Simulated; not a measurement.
**Ligand exchange: SiH3Cl + C2H10GeSi → SiH3(SiH3) + C2H7ClGe**

Species: SiH3Cl (chlorosilane) `[SiH3]Cl`, singlet; C2H10GeSi `C[CH2][GeH2][SiH3]`, singlet; SiH3(SiH3) (disilane), singlet; C2H7ClGe `C[CH2][GeH2][Cl]`, singlet. The partners trade Cl for SiH3: Si–Cl and Ge–SiH3 bonds give way to Si–SiH3 and Ge–Cl.

Shapes, held fixed at every level: PBE0-D4/def2-TZVP. Flexible molecules stand in one conformer, not always the lowest. Programs: an electronic-structure code. Electronic energies: no zero-point or thermal term.

Question: Estimate ΔE of this reaction.

Answer: The highest level, CCSD(T)/def2-TZVPP, gives ΔE = +23.1 kJ/mol; the levels span +17.6 to +23.1. The column of differences is taken from that level and isn't an error. No measured value is set beside it here. Relativity is left out for Ge. Outer-core shells of Ge are correlated in most correlated rows, in sets that cover them unevenly.

```
               level                   kind  ΔE (kJ/mol)  less CCSD(T)/def2-TZVPP
       HF/def2-TZVPP           Hartree–Fock        +17.6                     -5.5
   PBE-D4/def2-TZVPP                    GGA        +19.0                     -4.1
r2SCAN-D4/def2-TZVPP               meta-GGA        +21.7                     -1.4
 B3LYP-D4/def2-TZVPP          global hybrid        +21.6                     -1.5
  PBE0-D4/def2-TZVPP          global hybrid        +19.9                     -3.2
     CCSD/def2-TZVPP  coupled cluster or CI        +23.0                     -0.1
  CCSD(T)/def2-TZVPP  coupled cluster or CI        +23.1                      0.0
```

Cost: 23 timed runs behind this (inputs of 5 to 14 atoms) took 1.1 s to 2.5 min of wall time each (median 2.6 s), on 2 to 4 threads of AMD EPYC 7R13 (where recorded), plus one NVIDIA H100 GPU for 5 of the runs. Some hosts and some GPUs were shared, so the times are rough. The program was a development build.
